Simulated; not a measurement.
Ne4+, configuration [He] 2s1 2p2 3d1 (not the ground configuration). Method: scalar-relativistic Kohn-Sham, Wu-Cohen GGA, spin-polarised, spherical densities, finite nucleus; open shells are filled with parallel spins first; Fermi nuclear charge, rms radius 3.0055 fm; computed with a radial shooting solver on a logarithmic mesh with Libxc functionals.

Normalised radial functions P(r) = r R(r), r in bohr:

```
   r/bohr * 1s down, o 2p up, + 3d up (the largest magnitude, 2.27, reaches the edge; | marks zero, & curves that meet)
 0.009901 &            *
  0.01107 &              *
  0.01239 &               *
  0.01397 &                 *
  0.01562 &                   *
  0.01747 &                     *
  0.01954 &                       *
  0.02186 &                         *
  0.02445 +o                          *
  0.02757 +o                             *
  0.03083 +o                                *
  0.03449 +o                                  *
  0.03858 +o                                     *
  0.04315 +o                                        *
  0.04826 + o                                         *
  0.05441 + o                                            *
  0.06086 +  o                                             *
  0.06808 +  o                                               *
  0.07614 +   o                                                *
  0.08517 +    o                                                *
  0.09603 +     o                                                *
   0.1074 +      o                                               *
   0.1201 +       o                                             *
   0.1344 +        o                                           *
   0.1503 +          o                                       *
   0.1681 +            o                                  *
   0.1895 |+             o                            *
    0.212 |+               o                      *
   0.2371 |+                 o               *
   0.2652 |+                   o        *
   0.2967 | +                    o *
   0.3318 | +                 *    o
   0.3741 |  +           *          o
   0.4185 |   +      *                o
   0.4681 |    +  *                    o
   0.5236 |    *+                      o
   0.5856 |  *   +                    o
   0.6603 | *      +                 o
   0.7385 |*        +              o
    0.826 |*          +          o
   0.9239 *             +     o
    1.033 *              + o
    1.156 *             o +
    1.303 *         o       +
    1.458 *       o         +
     1.63 *    o            +
    1.824 *  o              +
     2.04 * o              +
    2.282 *o             +
    2.572 *o           +
    2.877 &         +
    3.218 &       +
      3.6 &     +
    4.026 &   +
    4.504 & +
    5.078 &+
     5.68 &+
    6.353 &
```

1s down: eigenvalue -970.24 eV, 0 radial nodes, <r> = 0.157 bohr, 90 % of the charge inside 0.281 bohr. 2p up: eigenvalue -127.33 eV, 0 radial nodes, <r> = 0.672 bohr, 90 % of the charge inside 1.10 bohr. 3d up: eigenvalue -35.754 eV, 0 radial nodes, <r> = 1.87 bohr, 90 % of the charge inside 2.88 bohr.

The run behind this took 0.07 s on one thread (processor not recorded).
